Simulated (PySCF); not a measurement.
An unknown shows these calculated signals:

$^{1}$H NMR (600 MHz, computed): δ 5.03 (m, 1H), 4.41 (m, 3H), 2.30 (s, 3H), 2.12 (s, 3H).

$^{13}$C{$^{1}$H} NMR (computed): δ 186.5 (C), 167.4 (C), 137.0 (C), 115.7 (C), 22.4 (CH3), 12.7 (CH3).

[PySCF: shielding tensors at PBE0/pcSseg-1 (GIAO); structure optimised with GFN2-xTB; equivalent nuclei averaged; a single conformation; no relativistic terms; isolated molecule]

δ = σ(ref) − σ, references computed at the same level: $^{1}$H (σ = 31.72 ppm), $^{13}$C (σ = 186.93 ppm) vs TMS.

Which of these does the molecule contain: a (CH3)2CH unit, a benzene ring, a Si–H bond, an amide?

## Answers


- A (CH3)2CH unit: no.
- A benzene ring: no.
- A Si–H bond: yes (δH 4.41 (m)).
- An amide: no.

The data belong to SMILES c1(F)c(C)c(C)c([SiH3])[pH]1, C6H10FPSi; they needn't prove each group on their own.

Carbon signals by region: 2 in the far downfield region (above 160 ppm), 2 in the sp2 and nitrile region (100–160 ppm), 2 below 50 ppm. Above 160 ppm: 186.5, unsaturated ring carbon, 167.4, unsaturated ring carbon.

Splittings by $^{19}$F and $^{31}$P in the carbon and heteronuclear signals aren't shown, as no couplings were computed. Shifts are as computed. Against solution values, carbons near 30 ppm lie about +3 ppm off and those near 130 ppm about +5 ppm. Of 1211 compounds with measured shifts, 218 miss one by over three times the rms of a fit or turn the order of signals round; such compounds aren't used in these exercises. No couplings were computed; multiplicities are counted from neighbouring protons, with m where these are inequivalent, close in shift, in a saturated or five-membered ring or joined by F or P, and br s for small geminal =CH2 splittings.

The PBE0/pcSseg-1 NMR shielding run behind this (19 atoms in its input) took 2.1 min of wall time on one thread (processor not recorded).
